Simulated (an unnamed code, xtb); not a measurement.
One start, two levels: CH3Cl2Si (intended: SMILES C[Si](Cl)Cl), torsions set: H5-C1-Si2-Cl3 = 0 deg.

```xyz
7

C      0.5250    -0.5239     0.5004
Si    -0.1217     0.5409    -0.9430
Cl    -0.5198     2.4319    -0.2868
Cl    -1.8514    -0.2574    -1.6665
H      0.5640     0.0709     1.4114
H      1.5236    -0.8881     0.2891
H     -0.1196    -1.3746     0.6952
```
Charge 0, spin multiplicity 2.

With GFN2-xTB (xtb 6.7.1) the first stationary point (first-order saddle, 110i cm⁻¹; Cs, probably held by the symmetry of the start) lies 0.09 kcal/mol below the start; after following the imaginary mode down by a further 0.70 kcal/mol, the intended bonds are there; point group Cs.

Problem. What does B3LYP (VWN5)/def2-TZVP, unrestricted as run in the unnamed code give from the same start?

Solution. The same connectivity: the first stationary point (minimum) lies 2.16 kcal/mol below the start; the intended bonds are there; point group Cs.
Bonds (Å): C1–Si2 1.876, C1–H5 1.093, C1–H6 1.091, C1–H7 1.091, Si2–Cl3 2.076, Si2–Cl4 2.076; angles (°): Si2–C1–H5 109.5, Si2–C1–H6 110.0, Si2–C1–H7 110.0, H5–C1–H6 109.0, H5–C1–H7 109.0, H6–C1–H7 109.2, C1–Si2–Cl3 109.2, C1–Si2–Cl4 109.2, Cl3–Si2–Cl4 109.0. GFN2-xTB: This xTB method has no spin polarisation; the multiplicity only sets the occupations.
B3LYP (VWN5): <S²> = 0.75. Bonds are judged by distance (1.2 times the sum of covalent radii, 1.32 for bridging hydrogen, 1.5 where pieces are held stiffly; atoms across a flat four-ring of two O, N, S or halogen bridges, and doubly bridged s-block atoms, are not joined).
